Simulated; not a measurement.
Results of a calculation; reference values are marked as such.
All-electron atom: Md4+ in [Xe] 4f14 5d10 5f11 6s1 6p6 6d1 (not the ground configuration).

Code: a radial shooting solver on a logarithmic mesh with Libxc functionals. Model: scalar-relativistic Kohn-Sham, exchange-only LDA, spin-polarised, spherical densities, finite nucleus; open shells are filled with parallel spins first (spin-orbit coupling, left out, can overturn this in heavy ions); Fermi nuclear charge, rms radius 5.89 fm (estimated from 0.836 A^(1/3) + 0.57 fm).

Energy parts (eV):
part                   energy
total              -968036.91
kinetic            1189207.96
electron-nucleus  -2493374.04
Hartree             350585.71
exchange            -14456.54

Orbitals (lengths in bohr, moments of r in powers of bohr; <r^-3> diverges for s and p1/2; r(90%) holds 90 % of the orbital's charge):
orbital	occ.	eigenvalue (eV)	<r^-3>	r(90%)
1s up	1	-146156.3	-	0.0221
1s down	1	-146156.2	-	0.0221
2s up	1	-28402.47	-	0.0778
2s down	1	-28402.35	-	0.0778
2p up	3	-22744.62	71400	0.0780
2p down	3	-22744.51	71400	0.0780
3s up	1	-7415.975	-	0.189
3s down	1	-7415.412	-	0.189
3p up	3	-5878.155	17970	0.202
3p down	3	-5877.565	17970	0.202
3d up	5	-4729.538	1816	0.190
3d down	5	-4729.036	1816	0.190
4s up	1	-2023.913	-	0.393
4s down	1	-2023.436	-	0.393
4p up	3	-1523.488	4964	0.433
4p down	3	-1523.024	4964	0.433
4d up	5	-1086.190	465.3	0.458
4d down	5	-1085.678	465.4	0.457
4f up	7	-646.5143	107.7	0.459
4f down	7	-645.8638	107.7	0.459
5s up	1	-507.7256	-	0.783
5s down	1	-505.9208	-	0.782
5p up	3	-346.0314	1303	0.896
5p down	3	-343.8266	1308	0.894
5d up	5	-195.0529	103.3	1.05
5d down	5	-192.4777	103.9	1.05
5f up	7	-56.6523	13.87	1.53
5f down	4	-53.7451	13.94	1.54
6s up	1	-111.4413	-	1.68
6s down	0	-108.3992	-	1.69
6p up	3	-71.3611	227.0	2.09
6p down	3	-68.6826	222.5	2.11
6d up	1	-37.0970	11.22	2.96
6d down	0	-35.0459	10.71	3.01
6f up	0	-16.2695	0.7727	5.39
6f down	0	-15.1527	0.6770	5.70
7s up	0	-35.6516	-	3.68
7s down	0	-33.9822	-	3.73
7p up	0	-26.0529	47.06	4.55
7p down	0	-24.6581	44.70	4.66
7d up	0	-16.7216	2.927	6.24
7d down	0	-15.8626	2.600	6.50

The highest occupied level is 6d up at -37.097 eV. The configuration is held as typed, so some empty levels lie below it. The density falls to 0.001 e/bohr^3 at r = 3.36 bohr. Spin moment in Bohr magnetons: 5. The spin density at the nucleus is 3949 e/bohr^3 (1s 11, 2s -2, 3s -15, 4s 10, 5s -58, 6s 4002). The electron density at the nucleus is 1.489e+07 e/bohr^3 (large components only).

Time and hardware: the run behind this took 0.46 s on one thread (processor not recorded).
